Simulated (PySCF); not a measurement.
Compound: C₅H₈N₂S.
InChI=1S/C5H8N2S/c1-3-5-4(2)6-8-7-5/h3H2,1-2H3

Computed with TDDFT PBE0/def2-SVPD, vertical, gas phase, core orbitals frozen in the response in PySCF 2.14.0, density-fitted response routines. Isolated species at its GFN2-xTB geometry (one conformer only). Torsions of this conformer, `[CH3:1][CH2:2][c:3]1[n:4][s:5][n:6][c:7]1[CH3:8]`: C1–C2–C3–N4 90°.

Question: List the vertical singlet excitations with oscillator strengths and describe the spectrum.

Answer: 

| state | E (eV) | E (kJ/mol) | λ (nm) | f | main configurations (H = HOMO, L = LUMO) |
| --- | --- | --- | --- | --- | --- |
| S1 | 5.07 | 489 | 244.7 | 0.0002 | H-1→L (99%) |
| S2 | 5.43 | 524 | 228.5 | 0.206 | H→L (94%) |
| S3 | 6.08 | 586 | 204.1 | 0.0033 | H-3→L (96%) |
| S4 | 6.10 | 589 | 203.2 | 0.0001 | H→L+1 (97%) |
| S5 | 6.65 | 641 | 186.6 | 0.0053 | H-2→L (87%) |
| S6 | 6.80 | 656 | 182.4 | 0.011 | H→L+2 (89%) |
| S7 | 6.92 | 668 | 179.1 | 0.0026 | H-1→L+1 (96%) |
| S8 | 7.25 | 700 | 171.0 | 0.100 | H→L+3 (80%) |

Triplets, Tamm–Dancoff:

```tsv
state	E (eV)	λ (nm)	main configurations (H = HOMO, L = LUMO)
T1	3.82	324.2	H→L (98%)
T2	4.36	284.5	H-1→L (97%)
T3	4.50	275.6	H-2→L (90%)
```

The lowest singlet comes at 245 nm (489 kJ/mol) in the ultraviolet; it is dark (f under 0.0005); its leading configuration is HOMO-1→LUMO (99%). The strongest level in the table is S2 at 5.43 eV (229 nm, f = 0.206). Löwdin shares by element: HOMO sulfur 40%, carbon 32% or more, nitrogen 7% or more (atoms not listed hold the other 20%); LUMO nitrogen 46%, sulfur 23%, carbon 12% or more (atoms not listed hold the other 18%). Weighted by f, the mean energy of these states is 6.07 eV. Of the 8 states listed, 3 reach f = 0.01 and 2 stay under 0.0005. Orbital energies (eV): HOMO-3 -9.05, HOMO-2 -8.69, HOMO-1 -8.16, HOMO -7.37, LUMO -1.26, LUMO+1 0.32, LUMO+2 0.44. The window holds the lowest 8 singlets.

Timing: the TDDFT PBE0/def2-SVPD run behind this (16 atoms in its input) took 60 s of wall time on one thread (processor not recorded).
